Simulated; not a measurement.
Geometry optimisation, UKS BHLYP-D4/STO-3G.

input.yaml

```yaml
crystal:
  periodic: [false, false, false]
  atoms:
    - { symbol: C, position_ang: [-0.5595, 1.6663, -0.0032] }
    - { symbol: S, position_ang: [1.0664, 1.0724, -0.3354] }
    - { symbol: C, position_ang: [0.5126, -0.6071, -0.8157] }
    - { symbol: Al, position_ang: [0.4027, -1.7368, 0.8202] }
    - { symbol: H, position_ang: [-0.5338, 2.7586, 0.3035] }
    - { symbol: H, position_ang: [-1.1027, 1.1322, 0.7787] }
    - { symbol: H, position_ang: [-1.1868, 1.6757, -0.9403] }
    - { symbol: H, position_ang: [1.3773, -1.0484, -1.4348] }
    - { symbol: H, position_ang: [-0.3928, -0.5725, -1.346] }
    - { symbol: H, position_ang: [1.2388, -3.0459, 1.0366] }
    - { symbol: H, position_ang: [-0.7567, -1.3516, 1.957] }
magnetization:
  spin_polarized: true
basis:
  gaussian: { orbitals: STO-3G }
hamiltonian:
  xc: { name: BHLYP }
  dispersion: d4
relax:
  f_tol: 0.02
  max_steps: 40
```

Run as:

```bash
$ dft run input.yaml --threads 1 --pin off --max-ram 2048MiB --backend cpu --events-out ev --progress --plain --runs-dir out
```

Question: Where does it end, and by what steps?

Answer: The forces met the threshold. Limits of this set-up: minimal basis. After 23 steps the energy has fallen by 1.067 eV; H10 moved furthest, 0.98 Å. Joined: S2–Al4.

```
step  energy less start (eV)  largest force component (eV/Å)  accepted
   0                  0.0000                           4.148       yes
   1                 -0.6547                           2.150       yes
   2                 -0.7945                           0.450       yes
   3                 -0.8015                           0.108       yes
   4                 -0.7968                           0.434        no
   5                 -0.8044                           0.042       yes
   6                 -0.8078                           0.061       yes
   7                 -0.8091                           0.214       yes
   8                 -0.8104                           0.154       yes
   9                 -0.8105                           0.336       yes
  10                 -0.8137                           0.091       yes
  11                 -0.8158                           0.048       yes
  12                 -0.8170                           0.311       yes
  13                 -0.8229                           0.153       yes
  14                 -0.8677                           0.499       yes
  15                 -0.9696                           0.669       yes
  16                 -0.8674                           1.867        no
  17                 -1.0410                           0.359       yes
  18                 -1.0598                           0.139       yes
  19                 -1.0583                           0.245        no
  20                 -1.0639                           0.042       yes
  21                 -1.0661                           0.062       yes
  22                 -1.0671                           0.036       yes
  23                 -1.0673                           0.016       yes
```

```xyz
11
Properties=species:S:1:pos:R:3
C -0.529 1.574 0.085
S 1.006 0.619 -0.037
C 0.370 -0.878 -0.964
Al 0.397 -1.479 0.826
H -0.348 2.446 0.717
H -1.337 0.986 0.527
H -0.847 1.922 -0.900
H 1.130 -1.169 -1.687
H -0.544 -0.607 -1.489
H 1.608 -2.180 1.316
H -0.840 -1.292 1.625
```

Whether the end is a true minimum wasn't checked by a vibrational analysis.

Time of the run: 74 s on 1 thread of Arm Neoverse V1, on a shared host, peak memory 0.14 GiB.
